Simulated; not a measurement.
Reaction (substitution at a C–O bond): `CCCOCF` + `N[SiH](O)F` → `N[SiH](F)OCF` + `CCCO`

Computed with an electronic-structure code on PBE0-D4/def2-TZVP structures; ΔE is electronic, products minus reactants. CCSD(T)/CBS is the MP2 limit (def2-TZVPP, def2-QZVPP) plus CCSD(T) − MP2 in def2-TZVPP, frozen cores. This one scheme is used for every species. Functionals use def2-TZVPP. B3LYP here is the variant with VWN-RPA as its local correlation; programs differ in this. One conformer a species, not always the lowest.

```tsv
level	ΔE (kJ/mol)
PBE0-D4	18.3
ωB97M-V	18.7
B3LYP	17.4
SCS-MP2/def2-TZVPP	19.1
CCSD(T)/def2-TZVPP	19.9
HF/def2-QZVPP	12.5
MP2/def2-QZVPP	20.8
CCSD/CBS(def2)	18.1
```

(1) What does CCSD(T)/CBS give? (An estimate is asked.)

Largest T1 diagnostic among the species: 0.011.

Answers

(1) The calculation gave: +19.6 kJ/mol. The listed levels differ from it by -1.3, -0.9, -2.2, -0.5, 0.3, -7.1, 1.2, -1.5 kJ/mol.

In def2-TZVPP, CCSD(T) changes the Hartree–Fock value by +7.0 kJ/mol (the triples alone add +1.5 kJ/mol) and MP2 changes it by +8.2 kJ/mol.

CCSD(T)/CBS has its own doubt, a few kJ/mol and more with outer-core shells, so smaller differences from it don't rank the levels.

Wall times of runs on species here: PBE0-D4/def2-TZVP vibrational analysis (2 runs), 80 s to 2.4 min each. They ran on 2 threads of AMD EPYC 7R13 (where recorded). Some shared hosts; development build.
